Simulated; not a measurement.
Reactions of `[CH3][Ta](=[O])([Cl])[Cl]`.

Isolated molecules relaxed with PBE0-D4/def2-TZVP; ΔE leaves out vibrations. CCSD(T)/CBS adds triple-zeta CCSD(T) − MP2 to the extrapolated MP2 energy (def2 sets, frozen cores). This one scheme is used for every species. Functionals use def2-TZVPP. B3LYP here is the variant with VWN-RPA as its local correlation; programs differ in this. def2 core potentials past Kr. For Ta outer-core shells are correlated without core-valence functions, which leaves a few kJ/mol of doubt a bond. Each species was taken in one conformer, which may not be the lowest.

```csv
reaction,ωB97M-V (kJ/mol),B3LYP-D4 (kJ/mol),revPBE-D4 (kJ/mol),CCSD(T)/def2-SVP (kJ/mol),CCSD(T)/CBS(def2) (kJ/mol)
`[CH3][Ta](=[O])([Cl])[Cl]` + HCl → `[O]=[Ta]([Cl])([Cl])[Cl]` + CH₄,-165,-170,-167,-170,-164
`[CH3][Ta](=[O])([Cl])[Cl]` + NH₃ → `[NH2][Ta](=[O])([Cl])[Cl]` + CH₄,-118,-122,-118,-132,-117
`[CH3][Ta](=[O])([Cl])[Cl]` + H₂O → `[O]=[Ta]([OH])([Cl])[Cl]` + CH₄,-145,-149,-143,-156,-137
`[CH3][Ta](=[O])([Cl])[Cl]` + H–F → `[CH3][Ta](=[O])([F])[Cl]` + HCl,-17,-16,-15,-23,-5
`[CH3][Ta](=[O])([Cl])[Cl]` + NH₃ → `[CH3][Ta]([NH2])(=[O])[Cl]` + HCl,59,60,60,51,59
```

Largest T1 diagnostic: 0.019, for `[O]=[Ta]([OH])([Cl])[Cl]`.

Wall-clock times of runs on species here (2 to 10 atoms): revPBE-D4/def2-TZVPP single point (11 runs), 0.15 to 3.2 s each; PBE0-D4/def2-TZVP vibrational analysis (11 runs), 0.8 s to 3.3 min each. They ran on 2 to 4 threads of various AMD EPYC, Arm Neoverse and Intel Xeon processors (where recorded). Some hosts were shared with other jobs. The program was a development build.
